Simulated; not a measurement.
Reactions of CH7SbSi2 (`[SiH3][SiH]1[CH2][SbH]1`).

Gas-phase electronic energies from the program, PBE0-D4/def2-TZVP geometries. CBS: MP2 limit from def2 TZ/QZ plus the TZ coupled-cluster correction, frozen cores. DFT in def2-TZVPP. B3LYP here is the variant with VWN-RPA as its local correlation; programs differ in this. def2 core potentials past Kr. For Hf, In, Sb outer-core shells are correlated without core-valence functions, which leaves a few kJ/mol of doubt a bond. Each species was taken in one conformer, which may not be the lowest.

| reaction | B3LYP-D4 (eV) | PBE-D4 (eV) | ωB97X-V (eV) | B2PLYP (eV) |
| --- | --- | --- | --- | --- |
| `[SiH3][SiH]1[CH2][SbH]1` + `[OH][AlH][CH2]F` → `F[CH2][AlH][O][SiH3]` + `[CH2]1[SiH2][SbH]1` | -0.95 | -0.67 | -0.95 | -1.00 |
| `[SiH3][SiH]1[CH2][SbH]1` + `B[SiH2]CS` → `B[SiH2]CS[SiH3]` + `[CH2]1[SiH2][SbH]1` | -0.39 | -0.31 | -0.39 | -0.40 |
| `[SiH3][SiH]1[CH2][SbH]1` + `CC=N` → `C/C=N\[SiH3]` + `[CH2]1[SiH2][SbH]1` | -0.18 | -0.01 | -0.15 | -0.20 |
| `[SiH3][SiH]1[CH2][SbH]1` + `F[SiH2][SiH3]` → `F[SiH]([SiH3])[SiH3]` + `[CH2]1[SiH2][SbH]1` | 0.16 | 0.15 | 0.15 | 0.17 |
| `[SiH3][SiH]1[CH2][SbH]1` + `[OH][Hf]([Cl])([Cl])[Cl]` → `[SiH3][O][Hf]([Cl])([Cl])[Cl]` + `[CH2]1[SiH2][SbH]1` | -0.99 | -0.73 | -0.97 | -1.06 |
| `[SiH3][SiH]1[CH2][SbH]1` + `[SiH3][InH2]` → `[SiH3][SiH2][InH2]` + `[CH2]1[SiH2][SbH]1` | 0.05 | 0.04 | 0.04 | 0.04 |

Problem. Give the CCSD(T)/CBS values in the same order. (Best estimate.)

Solution. The program gave: -0.93, -0.39, -0.12, 0.19, -0.98, 0.04 eV.

Largest T1 diagnostic: 0.014, for `[SiH3][SiH2][InH2]`.

Wall-clock times of runs on species here (6 to 14 atoms): PBE-D4/def2-TZVPP single point (14 runs), 1.1 to 5 s each on 2 to 4 threads, plus one NVIDIA H100 GPU for one of the runs; PBE0-D4/def2-TZVP vibrational analysis (13 runs), 29 s to 3.8 min each on 2 to 4 threads, plus one NVIDIA H100 GPU for one of the runs. They ran on various AMD EPYC, Arm Neoverse and Intel Xeon processors (where recorded). Some hosts and some GPUs were shared, and the program was a development build.
